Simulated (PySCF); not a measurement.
Radial density of Ds(101+) (darmstadtium, charge +101)

r2SCANh, [He] 2s2 2p5, 2P determinant. Calculation: PySCF 2.14, in an even-tempered Gaussian basis (17 s from 100 bohr⁻², ratio 2.2; 10 p from 130 bohr⁻², ratio 2.2; 5 d from 500 bohr⁻², ratio 2.4; 5 f from 760 bohr⁻², ratio 2.4; 4 g from 1100 bohr⁻², ratio 2.4); no relativity, point nucleus.

| r (bohr) | 4πr²ρ (e/bohr) | 4πr²(ρα − ρβ) |
| --- | --- | --- |
| 0.000234 | 0.6112 | 0.0000 |
| 0.000393 | 1.670 | 0.0000 |
| 0.000661 | 4.454 | 0.0000 |
| 0.00111 | 11.41 | 0.0006 |
| 0.00187 | 27.33 | 0.0055 |
| 0.00314 | 58.44 | 0.0407 |
| 0.00529 | 103.4 | 0.2615 |
| 0.00889 | 135.2 | 1.4198 |
| 0.0150 | 119.8 | 5.8881 |
| 0.0252 | 112.1 | 15.6984 |
| 0.0423 | 139.9 | 20.0677 |
| 0.0712 | 61.48 | 7.4933 |
| 0.120 | 3.255 | 0.3549 |
| 0.201 | 0.006326 | 0.0006 |

A non-relativistic calculation at this Z misses sizeable relativistic shifts. Spin-orbit coupling, absent here, splits the open shell strongly.
